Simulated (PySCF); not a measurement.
C₂H₆AlN, neutral, multiplicity 1. Atoms are numbered in the order given.

```xyz
10

Al     0.0000     0.0000     1.9850
H      0.9776     1.2458     2.2395
H     -1.5677     0.2237     2.2395
H      0.5901    -1.4696     2.2395
C      0.0000     0.0000    -2.6482
C      0.0000     0.0000    -1.2027
N      0.0000     0.0000    -0.0513
H      0.6648     0.7930    -3.0197
H     -1.0192     0.1792    -3.0197
H      0.3544    -0.9723    -3.0197
```

Coordinates come from a PBE0-D3(BJ)/def2-SVP optimisation.

Computed with PBE0/pcSseg-1 in PySCF.

GIAO shieldings, no solvent; atoms alike by connectivity are averaged. δ = σ(ref) − σ: ¹H against TMS (σ = 31.56 ppm); ¹³C against TMS (σ = 186.3 ppm); ¹⁵N against NH3 (σ = 267.4 ppm), references at their B3LYP-D3(BJ)/def2-TZVP geometries, non-relativistic.

Computed chemical shifts:
```json
[
 {"nucleus": "¹H", "atoms": "H2, H3, H4", "count": "3", "δ (ppm)": "4.20"},
 {"nucleus": "¹H", "atoms": "H8, H9, H10", "count": "3", "δ (ppm)": "2.53"},
 {"nucleus": "¹³C", "atoms": "C6", "count": "1", "δ (ppm)": "128.5"},
 {"nucleus": "¹³C", "atoms": "C5", "count": "1", "δ (ppm)": "3.5"},
 {"nucleus": "¹⁵N", "atoms": "N7", "count": "1", "δ (ppm)": "246.5"}
]
```
